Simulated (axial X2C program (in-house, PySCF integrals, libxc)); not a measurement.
# Ω levels of BkS from open-shell CI on f8 s1

Calculated with an in-house all-electron X2C program for linear molecules (integrals from PySCF): two-component X2C with atomic mean-field Coulomb and Gaunt terms, basis Bk dyall-v3z, S dyall-av3z (cores contracted in-house). Orbitals come from Hartree–Fock averaged over the configuration Bk f8 s1; CI then distributes these electrons over the f, s shells of Bk.

R = 2.348 Å (near the minimum of the configuration average).

Active spinors (ω > 0):

```tsv
shell	ω	ε (eV)	character
f	5/2	-7.57	100% Bk f
f	3/2	-7.39	99% Bk f
f	1/2	-7.22	97% Bk f
f	7/2	-6.17	100% Bk f
f	5/2	-6.04	100% Bk f
f	3/2	-5.89	98% Bk f
f	1/2	-5.81	97% Bk f
s	1/2	-3.41	59% Bk s, 14% Bk d, 13% Bk p
```

Lowest levels of this model:

```
   Ω  energy (cm⁻¹)     g∥  μ (D)  configuration
13/2              0  19.60  -8.04     100% f8 s1
11/2            398  16.32  -8.03     100% f8 s1
 9/2            824  13.03  -8.01     100% f8 s1
 7/2           1257   9.81  -8.00     100% f8 s1
 5/2           1666   6.74  -7.98     100% f8 s1
 3/2           2001   3.88  -7.97     100% f8 s1
 1/2           2198   1.26  -7.96     100% f8 s1
11/2           3094  16.11  -8.05     100% f8 s1
 9/2           3639  12.94  -8.02     100% f8 s1
 7/2           4026   9.88  -8.00     100% f8 s1
 5/2           4290   6.88  -7.98     100% f8 s1
 3/2           4462   3.94  -7.97     100% f8 s1
 1/2           4558   1.23  -7.98     100% f8 s1
11/2           5555  16.56  -8.02     100% f8 s1
 9/2           5575  12.73  -8.02     100% f8 s1
 7/2           5737   9.18  -8.01     100% f8 s1
 5/2           5953   5.81  -8.01     100% f8 s1
 1/2           6104   1.09  -7.99     100% f8 s1
 3/2           6105   3.02  -8.00     100% f8 s1
 9/2           6729  14.93  -7.97     100% f8 s1
 7/2           6746  11.56  -7.93     100% f8 s1
 1/2           6818   2.11  -7.97     100% f8 s1
 5/2           6844   8.13  -7.94     100% f8 s1
 3/2           6882   5.56  -7.97     100% f8 s1
```

g∥ is the magnitude of 2⟨Lz + ge Sz⟩ for the +Ω component. μ is positive if the S end is positive.

(1) From Ω and g∥ of the lowest level, whose 2⟨Lz + ge Sz⟩ is positive, find ⟨Sz⟩ and ⟨Lz⟩ (ge = 2.0023).

Occupations of the active spinors in the lowest level by ω, shell by shell in order of energy: -7/2: 0.00; -5/2: 0.96 0.04; -3/2: 0.90 0.10; -1/2: 0.78 0.22 0.00; 1/2: 0.62 0.38 1.00; 3/2: 0.44 0.56; 5/2: 1.00 1.00; 7/2: 1.00. The leading determinant has weight 0.23 among 325.

This point took 2.6 s on 1 thread of AMD EPYC 9R45 96-Core Processor (Zen 5), with other jobs on the host.

There is no dynamic correlation: spin–orbit spacings and, for f shells, spacings inside one term are the most reliable numbers, splittings between terms come out too wide, and energies between configurations are not reliable, so the lowest level need not be the ground state of the molecule. At most 4 roots were kept for each Ω > 0 (twice that for Ω = 0) within 2.2 eV of the lowest, so higher up levels can be missing between those listed; levels with Ω > 0 are doubly degenerate and listed once, Ω = 0 levels singly. Along the bond the averaged SCF switches between close solutions, so this one may not be the lowest.

Results:

(1) Ω = ⟨Lz⟩ + ⟨Sz⟩ = 13/2 and ⟨Lz⟩ + ge⟨Sz⟩ = 9.800, so ⟨Sz⟩ = 3.29 and ⟨Lz⟩ = 3.21.
